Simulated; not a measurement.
Input (B3LYP-D3(BJ)/def2-TZVP):

Input:
```yaml
crystal:
  periodic: [false, false, false]
  atoms:
    - {symbol: Be, position_ang: [-0.33551938, -0.36256823, -0.51160973]}
    - {symbol: F, position_ang: [0.33224156, 0.38028628, 0.46504031]}
basis:
  gaussian:
    orbitals: def2-TZVP
hamiltonian:
  xc: b3lyp
  dispersion: d3bj
magnetization: {spin_polarized: true, initial_magnetization: 1}
relax: {f_tol: 0.002, max_steps: 150}
```

Output:

```
WARN dft: RAYON_NUM_THREADS=1 ignored (pool sized by the plan → 1); use --threads N
Functional definition: B3LYP
integrals: 0.00 GiB planned
297 factors; their error is unknown
mean field: 0.10 GiB planned
mean field evaluation 1: about -3117.4640 eV, gradient 2.9e1 eV
mean field evaluation 2: about -3106.6055 eV, gradient 6.7e1 eV
mean field evaluation 4: about -3120.0659 eV, gradient 4.8e-1 eV
mean field evaluation 8: about -3120.0752 eV, gradient 4.0e-3 eV
mean field -3120.07517105 eV, -114.6606476731 hartree, gradient 2.2e-5 eV, S^2 0.750549; 0 other end points of the search recorded, 0 dependent functions left out
the calculation of the forces begins
reference -3120.07536731 eV, -114.6606548854 hartree; 7, 6 occupied and 43, 44 virtual orbitals, 297 factors
relax step   1: F+E_penalty+E_count = -3120.09363201 eV  Δ(F+E_penalty+E_count) = +0.000e0 eV  max|allowed force component| = 5.285e-1 eV/Å  Δτ_max = 0.0000 Å  (24 SCF iters, accepted)
these checks for a lower state are left out or cut short: starts, cluster_reference, orbital_swaps, neighbouring_geometries, increment
integrals: 0.00 GiB planned
297 factors; their error is unknown
mean field: 0.10 GiB planned
mean field evaluation 16: about -3120.0739 eV, gradient 1.2e-3 eV
mean field -3120.08212817 eV, -114.6609033426 hartree, gradient 2.5e-5 eV, S^2 0.750549; 0 other end points of the search recorded, 0 dependent functions left out
the calculation of the forces begins
reference -3120.08232453 eV, -114.6609105587 hartree; 7, 6 occupied and 43, 44 virtual orbitals, 297 factors
relax step   2: F+E_penalty+E_count = -3120.10059132 eV  Δ(F+E_penalty+E_count) = -6.959e-3 eV  max|allowed force component| = 2.715e-1 eV/Å  Δτ_max = 0.0061 Å  (30 SCF iters, accepted)
these checks for a lower state are left out or cut short: starts, cluster_reference, orbital_swaps, neighbouring_geometries, increment
integrals: 0.00 GiB planned
297 factors; their error is unknown
mean field: 0.10 GiB planned
mean field -3120.08445821 eV, -114.6609889698 hartree, gradient 2.4e-5 eV, S^2 0.750550; 0 other end points of the search recorded, 0 dependent functions left out
the calculation of the forces begins
reference -3120.08465467 eV, -114.6609961897 hartree; 7, 6 occupied and 43, 44 virtual orbitals, 297 factors
relax step   3: F+E_penalty+E_count = -3120.10292354 eV  Δ(F+E_penalty+E_count) = -2.332e-3 eV  max|allowed force component| = 1.586e-2 eV/Å  Δτ_max = 0.0063 Å  (30 SCF iters, accepted)
these checks for a lower state are left out or cut short: starts, cluster_reference, orbital_swaps, neighbouring_geometries, increment
integrals: 0.00 GiB planned
297 factors; their error is unknown
mean field: 0.10 GiB planned
mean field evaluation 32: about -3120.0844 eV, gradient 6.6e-2 eV
mean field -3120.08444640 eV, -114.6609885359 hartree, gradient 8.8e-5 eV, S^2 0.750550; 0 other end points of the search recorded, 0 dependent functions left out
the calculation of the forces begins
reference -3120.08464285 eV, -114.6609957552 hartree; 7, 6 occupied and 43, 44 virtual orbitals, 297 factors
relax step   4: F+E_penalty+E_count = -3120.10291143 eV  Δ(F+E_penalty+E_count) = +1.211e-5 eV  max|allowed force component| = 2.546e-2 eV/Å  Δτ_max = 0.0009 Å  (20 SCF iters, rejected (line search))
these checks for a lower state are left out or cut short: starts, cluster_reference, orbital_swaps, neighbouring_geometries, increment
integrals: 0.00 GiB planned
297 factors; their error is unknown
mean field: 0.10 GiB planned
mean field -3120.08446591 eV, -114.6609892531 hartree, gradient 3.3e-5 eV, S^2 0.750550; 0 other end points of the search recorded, 0 dependent functions left out
the calculation of the forces begins
reference -3120.08466237 eV, -114.6609964728 hartree; 7, 6 occupied and 43, 44 virtual orbitals, 297 factors
relax step   5: F+E_penalty+E_count = -3120.10293114 eV  Δ(F+E_penalty+E_count) = -7.595e-6 eV  max|allowed force component| = 1.715e-5 eV/Å  Δτ_max = 0.0003 Å  (20 SCF iters, accepted)
integrals: 0.00 GiB planned
297 factors; their error is unknown
mean field: 0.10 GiB planned
mean field -3120.08446591 eV, -114.6609892531 hartree, gradient 3.3e-5 eV, S^2 0.750550; 1 other end points of the search recorded, 0 dependent functions left out
the calculation of the forces begins
reference -3120.08466237 eV, -114.6609964728 hartree; 7, 6 occupied and 43, 44 virtual orbitals, 297 factors
Total energy: -3120.10312759 eV, -114.6616750572 hartree
Atom 0 at    -0.329778    -0.356181    -0.503212 Å, force    -0.000012    -0.000013    -0.000017 eV/Å
Atom 1 at     0.326500     0.373899     0.456643 Å, force     0.000012     0.000013     0.000017 eV/Å
Dipole moment:    -0.121178    -0.134805    -0.177232 e Å
```
